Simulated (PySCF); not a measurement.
Cost against size for one kind of job: PySCF 2.14.0, density-fitted response routines, GIAO PBE0/pcSseg-1 NMR shielding, non-relativistic, gas phase; work: shieldings, charges and field gradients. Hardware: Arm Neoverse V2, one thread, on a shared host. Times come from a shared host and carry two figures at best.

```json
{"species (SMILES)": "C[SiH2][Si@@H](F)C=O", "atoms": "13", "electrons": "64", "basis functions": "151", "SCF cycles": "13", "wall time": "?"}
{"species (SMILES)": "O=COC([SiH3])([SiH3])CCF", "atoms": "20", "electrons": "88", "basis functions": "222", "SCF cycles": "14", "wall time": "49 s"}
{"species (SMILES)": "C=C=C[C@@H](CCl)CCC", "atoms": "22", "electrons": "78", "basis functions": "225", "SCF cycles": "13", "wall time": "?"}
{"species (SMILES)": "c1cncc(-c2ccncc2)c1", "atoms": "20", "electrons": "82", "basis functions": "244", "SCF cycles": "14", "wall time": "56 s"}
{"species (SMILES)": "CCOC(=O)[C@H](C)OC(C)=O", "atoms": "23", "electrons": "86", "basis functions": "247", "SCF cycles": "14", "wall time": "47 s"}
{"species (SMILES)": "CCOP(=O)(OCC)OCC", "atoms": "26", "electrons": "98", "basis functions": "269", "SCF cycles": "14", "wall time": "57 s"}
```

Task: Estimate the withheld figures.

Result: `C[SiH2][Si@@H](F)C=O`: 14 s; `C=C=C[C@@H](CCl)CCC`: 46 s.
